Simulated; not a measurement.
Tm3+, 66 electrons, occupied as [Xe] 4f12. All-electron calculation, scalar-relativistic Kohn-Sham, LDA (Slater exchange, Perdew-Zunger correlation), spin-unpolarised, spherical densities, finite nucleus; Fermi nuclear charge, rms radius 5.2256 fm. Program: a radial shooting solver on a logarithmic mesh with Libxc functionals.

Unscreened Slater integrals over Kohn-Sham orbitals (eV). Empty in this configuration: 5d.

F0(4f,4f): 33.981
F2(4f,4f): 15.933
F4(4f,4f): 9.9537
F6(4f,4f): 7.1488
F0(4f,5p): 20.930
F2(4f,5p): 7.0332
G2(4f,5p): 3.6152
G4(4f,5p): 2.7901
F0(4f,5s): 23.651
G3(4f,5s): 4.3047
F0(4f,4d): 37.810
F2(4f,4d): 17.983
F4(4f,4d): 11.446
G1(4f,4d): 21.044
G3(4f,4d): 13.226
G5(4f,4d): 9.3531
F0(4f,5d): 15.300
F2(4f,5d): 3.7217
F4(4f,5d): 1.8066
G1(4f,5d): 1.7852
G3(4f,5d): 1.4232
G5(4f,5d): 1.0772
F0(5p,5p): 17.367
F2(5p,5p): 9.3570
F0(5p,5s): 18.624
G1(5p,5s): 12.406
F0(5p,4d): 21.823
F2(5p,4d): 5.9315
G1(5p,4d): 1.6153
G3(5p,4d): 1.5753
F0(5p,5d): 13.877
F2(5p,5d): 6.6816
G1(5p,5d): 7.8129
G3(5p,5d): 4.8127
F0(5s,5s): 20.286
F0(5s,4d): 24.928
G2(5s,4d): 2.5567
F0(5s,5d): 14.419
G2(5s,5d): 4.8466
F0(4d,4d): 42.973
F2(4d,4d): 21.795
F4(4d,4d): 14.574
F0(4d,5d): 15.659
F2(4d,5d): 2.8127
F4(4d,5d): 1.1256
G0(4d,5d): 0.58352
G2(4d,5d): 0.69102
G4(4d,5d): 0.56729
F0(5d,5d): 11.999
F2(5d,5d): 6.2996
F4(5d,5d): 4.1633

Derived for the open shells (J is the average intra-shell exchange parameter used in DFT+U). 4f: F4/F2 = 0.625, F6/F2 = 0.449, J = (286 F2 + 195 F4 + 250 F6)/6435 = 1.288 eV.

Cost: the calculation behind this took 0.2 s on one thread of Arm Neoverse N1. The host was shared with other jobs, which can slow a run.
